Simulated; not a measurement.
MgC₄⁺. The state is a quartet with charge 1. Geometry PBE0-D4/def2-SVP; atoms count from 1.

```xyz
5

Mg    0.276    0.439    3.300
C    -0.227   -0.362   -2.717
C     0.090    0.143    1.078
C    -0.015   -0.023   -0.173
C    -0.125   -0.198   -1.487
```

At PBE0-D4/def2-TZVP a doublet of charge 1 lies 1.21 eV below the quartet, each at its own geometry. The structure comes from a short search, and lower isomers may exist.

Estimate the Mulliken populations from the PBE0/def2-TZVP orbitals of the program.


| atom | charge (e) | spin (α − β) |
| --- | --- | --- |
| Mg1 | 0.71 | 1.00 |
| C2 | -0.05 | 0.63 |
| C3 | 0.14 | 0.92 |
| C4 | -0.10 | -0.09 |
| C5 | 0.30 | 0.53 |
Mulliken values depend strongly on the basis.

Where does the spin sit?

Summed by element: Mg 1.00, C 2.00, of 3 unpaired in all. Largest on single atoms: Mg1 1.00, C3 0.92, C2 0.63.

And the Mayer bond orders between heavy atoms (over 0.3)?

C2–C5 1.26 (1.25 Å); C3–C4 2.15 (1.27 Å); C4–C5 1.92 (1.33 Å).
